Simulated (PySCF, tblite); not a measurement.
Isomers of C8H5F2N3. Method: GFN2-xTB as coded in tblite; computed harmonic values from a numerical Hessian at the method's own geometry, unscaled. The method is semi-empirical: single wavenumbers can be off by several per cent or more. One conformer each.

Electronic energies: PBE0/pcSseg-1 single points on the GFN2-xTB geometries (PySCF, gas phase).

| SMILES | electronic energy, lowest = 0 (kJ/mol) |
| --- | --- |
| Fc1ccccc1-n1ncnc1F | 10.7 |
| Fc1ccc(-n2ncnc2F)cc1 | 0.0 |
| Fc1cccc(-n2ncc(F)n2)c1 | 49.7 |
| Fc1ccc(-n2cc(F)nn2)cc1 | 83.8 |

Q: How do GFN2-xTB zero-point energies change the relative energies?

A: 
```
                SMILES  ZPE (kJ/mol)  of it from modes above 1550 cm⁻¹  electronic (kJ/mol)  with ZPE, lowest = 0 (kJ/mol)  lowest mode (cm⁻¹)  rings
  Fc1ccc(-n2ncnc2F)cc1         315.8                             122.4                  0.0                            0.0                  18      2
    Fc1ccccc1-n1ncnc1F         315.6                             122.0                 10.7                           10.4                  44      2
Fc1cccc(-n2ncc(F)n2)c1         315.0                             112.9                 49.7                           48.9                  43      2
Fc1ccc(-n2cc(F)nn2)cc1         313.6                             122.2                 83.8                           81.6                  9i      2
```

The zero-point energies span 2.2 kJ/mol, from `Fc1ccc(-n2cc(F)nn2)cc1` to `Fc1ccc(-n2ncnc2F)cc1`. Slightly imaginary modes are left out of the zero-point energy: `Fc1ccc(-n2cc(F)nn2)cc1` 9.4i cm⁻¹. The order is unchanged.

Q: And how do the electronic energies of GFN2-xTB itself compare?

A: `Fc1ccc(-n2ncnc2F)cc1` 0.0; `Fc1ccccc1-n1ncnc1F` 15.8; `Fc1cccc(-n2ncc(F)n2)c1` 46.8; `Fc1ccc(-n2cc(F)nn2)cc1` 73.7 kJ/mol, lowest = 0. Against the energies above, taken from the same isomer `Fc1ccc(-n2ncnc2F)cc1`, the largest difference is 10.1 kJ/mol.

Wall times with 18 atoms in the input, where recorded: PBE0/pcSseg-1 NMR shielding in PySCF (4 runs), 52 to 59 s each. They ran on one thread of Arm Neoverse V1 (where recorded). The times give a sense of scale. Some hosts were shared, so the times are rough.
